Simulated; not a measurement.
Born–Oppenheimer molecular dynamics of BF$_{2}$H$_{4}$NSi (9 atoms, charge 0, multiplicity 1). It starts at the highest image of a converged band. Of that band: Neighbouring images differ by up to 3.2 eV, so the band resolves the path poorly. A vibrational analysis at the climbing image gives one clearly imaginary mode, 1461i cm⁻¹: a first-order saddle point.

Method: UKS B3LYP-D4/def2-SVP.

```json
{
 "ensemble": "NVE (velocity Verlet)",
 "time step": "0.5 fs",
 "steps asked": "200",
 "starting velocities drawn for": "100 K",
 "seed": "6594"
}
```

First frame:

```xyz
9
Properties=species:S:1:pos:R:3
F -2.255 0.271 1.315
B -1.358 -0.293 0.508
N -0.200 0.438 0.118
Si 1.431 -0.174 -0.881
F 2.539 0.760 -0.113
H -1.563 -1.404 0.090
H -0.100 1.395 0.466
H 1.589 -1.550 -0.301
H 0.003 0.511 -1.220
```

(1) What does the run give?

(2) What happens to the structure?

(3) How do temperature and energy run in time?

## Answers

(1) The run went to its last step.

```
steps done                                               : 200
time covered                                             : 100 fs
mean temperature over the second half                    : 484 K
spread of the potential energy over the second half      : 14.8 meV per atom
mean potential energy of the second half above the start : -38.7 meV per atom
```

The conserved energy stayed within 0.3 meV per atom of its start (net change -0.15 meV per atom), so the integration is sound. The system heated up, since it started high on the potential surface and ran downhill. A run of 0.1 ps of so small a system gives no equilibrium averages. The orbitals stay closed-shell, which can raise the energy where a bond breaks towards radicals; this wasn't checked here.

(2) The step under study would form N3–H9 and break Si4–H9. These pairs go: N3–H9 1.36 → 0.99 Å, Si4–H9 1.62 → 3.93 Å. In the last frame they stand as after the step (other bonds may differ from the relaxed reactants and products). Also parted: N3–Si4 2.01 → 3.12 Å. It ends as BFH3N + FHSi. Pairs count as bonded within 1.25 times the sum of covalent radii (0.12 Å more for H–H). The details hang on the random start.

(3) 
| time (fs) | T (K) | potential energy less start (eV) | conserved less start (meV/atom) |
| --- | --- | --- | --- |
| 0.0 | 100 | 0.000 | 0.00 |
| 8.0 | 111 | -0.010 | 0.04 |
| 16.0 | 580 | -0.436 | -0.17 |
| 24.0 | 793 | -0.628 | -0.09 |
| 32.0 | 862 | -0.690 | -0.14 |
| 40.0 | 625 | -0.474 | 0.08 |
| 48.0 | 451 | -0.318 | -0.03 |
| 56.0 | 433 | -0.304 | -0.26 |
| 64.0 | 283 | -0.165 | 0.12 |
| 72.0 | 390 | -0.263 | -0.13 |
| 80.0 | 578 | -0.434 | -0.15 |
| 88.0 | 501 | -0.363 | 0.01 |
| 96.0 | 735 | -0.575 | -0.06 |

Time of the run: 11 min on 2 threads of Arm Neoverse V1 (shared host), peak memory 0.26 GiB.
